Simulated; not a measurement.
Coherent X-ray form factor from a spherical all-electron density. Calculated with a radial shooting solver on a logarithmic mesh with Libxc functionals: scalar-relativistic Kohn-Sham, LB94 model potential, spin-polarised, spherical densities, finite nucleus; Fermi nuclear charge, rms radius of each element as measured or else 0.836 A^(1/3) + 0.57 fm.

sin(theta)/lambda (1/angstrom)  f0 (electrons)
0.05                                    63.855
0.1                                     63.426
0.15                                    62.721
0.2                                     61.759
0.25                                    60.563
0.3                                     59.161
0.4                                     55.860
0.5                                     52.114
0.6                                     48.168
0.8                                     40.444
1                                       33.686
1.25                                    27.024
1.5                                     22.201
2                                       16.545

The species is in the configuration that NIST lists as its ground one. Which atom or ion scatters so?

Answer. The radium ion Ra24+, [Kr] 4d10 4f14 5s2 5p2. Extrapolating in s^2 from the first two rows gives f0(0) = 64.0, near the electron count 64; among species with that count, the fall with angle is slower the higher Z, and the table is that of Z = 88; from so few rows the species is fixed only to a neighbour or two.

Time and hardware: the calculation behind this needed 0.42 s on one thread (processor not recorded).
